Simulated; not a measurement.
Species: Pb I. Configuration: [Xe] 4f14 5d10 6s1.5 6p2.5 (fractional occupations, a model configuration).

Method: scalar-relativistic Kohn-Sham, r2SCAN, spin-polarised, spherical densities, finite nucleus; open shells are filled with parallel spins first (spin-orbit coupling, left out, can overturn this in heavy ions); meta-GGA in the generalised Kohn-Sham scheme; Fermi nuclear charge, rms radius 5.5012 fm; computed with a radial shooting solver on a logarithmic mesh with Libxc functionals.

Energy parts (eV):
| part | energy |
|---|---|
| total | -568130.46 |
| kinetic | 641719.75 |
| electron-nucleus | -1418069.15 |
| Hartree | 218750.10 |
| exchange-correlation | -10531.15 |

Orbitals (lengths in bohr, moments of r in powers of bohr; r(90%) holds 90 % of the orbital's charge):
| orbital | occ. | eigenvalue (eV) | r(90%) |
|---|---|---|---|
| 1s up | 1 | -88182.95 | 0.0294 |
| 1s down | 1 | -88182.90 | 0.0294 |
| 2s down | 1 | -15803.69 | 0.105 |
| 2s up | 1 | -15803.69 | 0.105 |
| 2p up | 3 | -13557.21 | 0.100 |
| 2p down | 3 | -13557.20 | 0.100 |
| 3s up | 1 | -3806.093 | 0.256 |
| 3s down | 1 | -3806.075 | 0.256 |
| 3p up | 3 | -3159.154 | 0.264 |
| 3p down | 3 | -3159.131 | 0.264 |
| 3d up | 5 | -2496.887 | 0.248 |
| 3d down | 5 | -2496.867 | 0.248 |
| 4s up | 1 | -869.2468 | 0.550 |
| 4s down | 1 | -869.1974 | 0.550 |
| 4p up | 3 | -656.3289 | 0.593 |
| 4p down | 3 | -656.2761 | 0.593 |
| 4d up | 5 | -408.3029 | 0.641 |
| 4d down | 5 | -408.2415 | 0.641 |
| 5s up | 1 | -147.5366 | 1.22 |
| 5s down | 1 | -147.4100 | 1.22 |
| 4f up | 7 | -134.9960 | 0.720 |
| 4f down | 7 | -134.9263 | 0.720 |
| 5p up | 3 | -88.6524 | 1.41 |
| 5p down | 3 | -88.5742 | 1.41 |
| 5d up | 5 | -22.5068 | 2.00 |
| 5d down | 5 | -22.1085 | 1.95 |
| 6s up | 1 | -13.7793 | 3.43 |
| 6s down | 0.5 | -11.1202 | 3.33 |
| 6p up | 2.5 | -4.7401 | 4.79 |
| 6p down | 0 | -1.9665 | 5.21 |

The highest occupied level is 6p up at -4.740 eV. The electron density at the nucleus is 2.954e+06 e/bohr^3 (large components only).

Time and hardware: the run behind this took 0.3 s on one thread (processor not recorded).
